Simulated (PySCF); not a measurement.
C5H9NO2.
Bonds: O1–N2 (double), N2–O3, N2–C4, C4–C5, C5–C6, C6–C7, C7–C8, C4–C8. Hydrogens: H9 on C4; H10, H11 on C5; H12, H13 on C6; H14, H15 on C7; H16, H17 on C8.

Method: PBE0-D3(BJ)/def2-SVP geometry optimisation, gas phase (PySCF 2.14.0).

Q: Give the optimised bond lengths and angles.

A: 
```tsv
bond	length (Å)	order
O1=N2	1.211	double
N2–O3	1.208	single
N2–C4	1.507	single
C4–C5, C4–C8	1.537	single
C5–C6	1.525	single
C6–C7	1.527	single
C7–C8	1.538	single
C4–H9	1.095	single
C5–H10, C8–H16	1.101	single
C5–H11, C8–H17	1.099	single
C6–H12, C7–H14	1.100	single
C6–H13, C7–H15	1.101	single
```

Bonds in one row agree within 0.01 Å and their mean is given. Orders are formal, as drawn. A selection of angles:
```tsv
angle	degrees
O1–N2–O3	125.3
O1–N2–C4	117.8
O3–N2–C4	116.8
N2–C4–C5	108.3
N2–C4–C8	111.4
C5–C4–C8	105.8
C4–C5–C6	104.4
C5–C6–C7	102.6
C6–C7–C8	104.5
C4–C8–C7	106.1
```

Dihedral angles: O1–N2–C4–C5 73° (synclinal); N2–C4–C5–C6 -94° (anticlinal); C4–C5–C6–C7 -39° (synclinal); C5–C6–C7–C8 39° (synclinal); C6–C7–C8–C4 -23° (synperiplanar); N2–C4–C8–C7 116° (anticlinal). The mirror-image conformer, all signs reversed, is as good.

N2 (nitro nitrogen) is planar (angles 125.3°, 117.8° and 116.8°, sum 360.0°, 0.02 Å off the plane of its three neighbours). Of the pairs four or more bonds apart, O1···H17 is among the closest relative to their van der Waals radii: 2.39 Å, 88 % of the sum of Bondi's values. The 5-membered ring C4–C5–C6–C7–C8 has internal angles of 102.6° to 106.1°; it is puckered, 0.18 Å rms from its mean plane, widest ring torsion 39°.

Point group: C1 (no symmetry element, even within 0.4 Å). Whether it is a minimum is left open (no frequencies). The numbers are those of one conformer.

Time: 83 s wall; peak memory 0.73 GiB. Hardware: an Intel Xeon Platinum 8488C with one thread, shared host with 192 logical CPUs at a one-minute load of 78. That covers the optimisation of the geometry.
